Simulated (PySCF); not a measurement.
A GIAO shielding run with PySCF 2.14.0 with density-fitted response routines (density fitting, non-relativistic, gas phase) on SMILES [BH3-][N+](C)(C)CB(Cl)Cl, C3H11B2Cl2N:

```
$ OMP_NUM_THREADS=1 python probes_run.py task.json out

{"job": {"kind": "nmr", "xc": "PBE0", "basis": "pcSseg-1"}, "charge": 0, "multiplicity": 1}
B     -0.379417     1.192694    -0.654924
N     -0.381604    -0.272778    -0.033297
C     -1.187643    -1.205534    -0.836177
C     -0.872563    -0.264976     1.359727
C      1.085828    -0.562934    -0.087649
B      1.756553     0.890798     0.115045
Cl     2.117181     1.376108     1.839291
Cl     3.040845     1.349775    -1.064847
H     -0.216745     1.137984    -1.852215
H     -1.276782     1.892883    -0.234845
H      0.691319     1.763565    -0.157981
H     -1.123407    -2.218397    -0.411474
H     -0.815345    -1.209129    -1.867215
H     -2.234983    -0.873624    -0.835417
H     -0.800522    -1.278625     1.783025
H     -0.260172     0.420646     1.956726
H     -1.916684     0.071944     1.367458
H      1.310129    -0.934956    -1.096052
H      1.361374    -1.336209     0.646120
```

Hardware: 1 thread of an Intel Xeon, shared host. The job also computes population analyses, field gradients.

Problem. How large is the calculation?

Solution. 80 electrons, 205 basis functions and 1097 auxiliary functions.

Problem. How long does it take, and how much memory does it need?

Solution. 2 min of wall time, with 12 SCF cycles and 4 response iterations; peak memory 0.88 GiB. Times on a shared host scatter by some tens of per cent.

Problem. And these other runs on the same molecule and hardware: GIAO shielding at CAM-B3LYP/pcSseg-1?

Solution. CAM-B3LYP/pcSseg-1: 205 functions, 110 s.
